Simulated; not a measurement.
Results at the PBE0-D4/def2-TZVP geometry: LUMO energy (PBE0/def2-TZVPP) -0.49 eV; HOMO energy (PBE0/def2-TZVPP) -7.93 eV; size of the dipole moment (B3LYP/def2-TZVPP) 1.80 D.

Problem. Which molecule gave them?
A. `[BH2][GeH2][SiH2][SiH3]`
B. `[CH3][GeH]([F])[Br]`
C. `F[CH]([GeH3])Br`
D. `CC#C[O][GeH3]`

Solution. C. The others give `[BH2][GeH2][SiH2][SiH3]`: -2.45, -7.75, 0.15; `[CH3][GeH]([F])[Br]`: -0.26, -8.42, 2.86; `CC#C[O][GeH3]`: -0.31, -6.45, 2.07.

B3LYP here is the variant with VWN-RPA as its local correlation; programs differ in this.

Wall-clock time of a run on species here: PBE0-D4/def2-TZVP vibrational analysis, 1.7 min. It ran on 4 threads of Arm Neoverse V2. Shared host; development build.
